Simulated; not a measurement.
Gas-phase electronic energies from the program, PBE0-D4/def2-TZVP geometries. CCSD(T)/CBS adds triple-zeta CCSD(T) − MP2 to the extrapolated MP2 energy (def2 sets, frozen cores). DFT in def2-TZVPP. def2 core potentials past Kr. For Sn outer-core shells are correlated without core-valence functions, which leaves a few kJ/mol of doubt a bond. Each species was taken in one conformer, which may not be the lowest.

Consider the substitution at a C–Sn bond: `C=[CH][SnH]([CH3])[F]` + `CCS` → `C=CSCC` + `[CH3][SnH2][F]`.

`C=[CH][SnH]([CH3])[F]`:

Z-matrix (Å, degrees):
```
Sn
C 1 2.117
F 1 1.936 2 105.3
C 1 2.126 2 112.4 3 -113.6
H 1 1.708 2 114.2 3 112.4
C 2 1.328 1 121.7 3 119.1
H 2 1.087 1 119.1 3 -61.1
H 4 1.090 1 109.5 2 50.6
H 4 1.091 1 110.7 2 -70.1
H 4 1.090 1 109.1 2 169.9
H 6 1.088 2 121.9 1 179.9
H 6 1.087 2 122.5 1 -0.4
```

`CCS`:

Z-matrix (Å, degrees):
```
C
C 1 1.514
H 1 1.094 2 110.6
H 1 1.091 2 111.0 3 120.4
H 1 1.093 2 111.0 3 -119.6
S 2 1.813 1 114.1 3 -177.2
H 2 1.092 1 111.5 3 58.7
H 2 1.093 1 110.8 3 -60.2
H 6 1.343 2 96.8 1 -62.2
```

`C=CSCC`:

```xyz
13

C    -1.042   -0.892    1.378
C    -1.430    0.335    1.044
S    -0.584    1.569    0.163
C     0.963    0.766   -0.294
C     0.842   -0.194   -1.463
H    -1.702   -1.527    1.955
H    -0.079   -1.306    1.104
H    -2.411    0.692    1.345
H     1.370    0.280    0.596
H     1.634    1.592   -0.537
H     0.508    0.330   -2.359
H     1.809   -0.657   -1.677
H     0.123   -0.988   -1.253
```

`[CH3][SnH2][F]`:

```xyz
8

C     0.699    0.533   -0.764
Sn   -0.531   -0.568    0.572
F    -1.415    0.784    1.630
H     0.075    1.171   -1.389
H     1.388    1.154   -0.191
H     1.270   -0.144   -1.400
H     0.320   -1.508    1.714
H    -1.806   -1.423   -0.172
```

CCSD(T)/CBS gives +19.4 kJ/mol.

(1) Another level gave +23.8 kJ/mol. Which?
A. CCSD(T)/def2-TZVPP
B. PBE0/def2-TZVPP
C. B2PLYP/def2-TZVPP
D. HF/def2-TZVPP

Largest T1 diagnostic among the species: 0.013.

Answers

(1) D. HF/def2-TZVPP 23.8, PBE0 6.6, B2PLYP 13.3, CCSD(T)/def2-TZVPP 18.4 kJ/mol.

The D4 term adds −3.4 kJ/mol with B3LYP and −1.7 kJ/mol with PBE0; it sums over pairs of atoms, weighted by their polarisabilities, and B3LYP, whose exchange is more repulsive, gets the larger term. From PBE to PBE0 (25 % exact exchange), in def2-TZVPP and without D4, ΔE moves by +3.6 kJ/mol.

B3LYP here is the variant with VWN-RPA as its local correlation; programs differ in this.

CCSD(T)/CBS has its own doubt, a few kJ/mol and more with outer-core shells, so smaller differences from it don't rank the levels.

Wall times of runs on species here (8 to 13 atoms): PBE0-D4/def2-TZVPP single point (4 runs), 1.4 to 6.5 s each on 2 to 4 threads, plus one NVIDIA H100 GPU for one of the runs; PBE0-D4/def2-TZVP relaxation (4 runs), 11 to 33 s each on 2 to 4 threads, plus one NVIDIA H100 GPU for one of the runs; CCSD(T)/def2-TZVPP single point (4 runs), 15 to 98 s each on 2 to 4 threads, plus one NVIDIA H100 GPU for one of the runs; PBE0-D4/def2-TZVP vibrational analysis (3 runs), 50 to 89 s each on 2 to 4 threads. They ran on various AMD EPYC and Intel Xeon processors (where recorded). Some hosts and some GPUs were shared, and the program was a development build.
